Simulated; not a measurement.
Basis-set series for C$_{3}$H$_{9}$ClFNOSn (`C[O][Sn]([F])([Cl])[N](C)C`). Charge 0, multiplicity 1. Sn takes the def2 core potential. Geometry: relaxed with PBE0-D4/def2-TZVP. It is one conformer, not always the lowest.

```tsv
functional	basis	functions	energy (Eh)	HOMO (eV)	LUMO (eV)
PBE0-D4	def2-TZVPP	404	-1023.77316	-7.02	-1.80
PBE0-D4	def2-QZVPP	764	-1023.81008	-7.04	-1.84
ωB97M-V	def2-TZVPP	404	-1024.08977	-9.34	0.25
ωB97M-V	def2-QZVPP	764	-1024.12516	-9.36	0.13
```

(1) Give the rows for def2-SVP. (An estimate is asked.)

## Answers

(1) The program gave:
```csv
functional,basis,functions,energy (Eh),HOMO (eV),LUMO (eV)
PBE0-D4,def2-SVP,173,-1023.18325,-6.92,-1.61
ωB97M-V,def2-SVP,173,-1023.48702,-9.22,0.53
```

Positive LUMOs are unbound and depend on the basis.

Wall-clock time of a run on this molecule: PBE0-D4/def2-TZVP relaxation, 22 s. It ran on one NVIDIA H100 GPU, with 3 threads (processor not recorded). Shared GPU; development build.
